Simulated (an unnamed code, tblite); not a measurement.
Cost and result up the ladder for Cu(AsH3)(SeMe) (CH₆AsCuSe) (10 atoms). Total charge 0; singlet. Geometry: PBE-D4/def2-SVP.

```csv
atom,x (Å),y (Å),z (Å)
Cu1,0.078,-0.144,0.843
As2,-1.213,-2.016,1.066
H3,-2.677,-2.033,0.621
H4,-1.453,-2.610,2.452
H5,-0.828,-3.331,0.386
Se6,1.378,1.694,0.704
C7,1.194,2.045,-1.244
H8,1.590,1.205,-1.844
H9,1.791,2.951,-1.463
H10,0.141,2.239,-1.522
```

The unnamed code on 4 threads of Arm Neoverse V2 on a shared host; xTB runs through tblite. Times are rough, summed over both states, and most runs start from the orbitals of an earlier one. PBE0-D4/def2-TZVP serves as the yardstick here, not as an exact answer. Differences are given only for rows in sets of like size (and for xTB, whose basis is part of the method), since another set adds its own error. The other state is a doublet.

The xTB rows come from tblite. Correlated methods freeze 28 core orbitals; core or outer-core shells of As, Se are correlated, in sets that lack core-valence functions. The rows differ in basis, and correlated rows in double-zeta sets carry the largest basis error.

Correlated methods converge slowly with the basis, most of all in double-zeta sets.

Raw xTB energies of ions are shifted by several eV.

| level | functions | wall time | vertical IE (eV) | difference from PBE0-D4/def2-TZVP (eV) |
| --- | --- | --- | --- | --- |
| GFN2-xTB | 37 | – | 11.80 | 4.70 |
| GFN1-xTB | 43 | – | 12.77 | 5.67 |
| PBE-D4/def2-TZVP | 208 | 7.4 s | 7.12 | 0.02 |
| PBE0-D4/def2-TZVP | 208 | 14 s | 7.10 | 0.00 |
| r2SCAN-D4/def2-TZVP | 208 | 18 s | 7.11 | 0.01 |
| CCSD(T)/def2-SVP | 139 | 2.2 min | 6.69 | – |
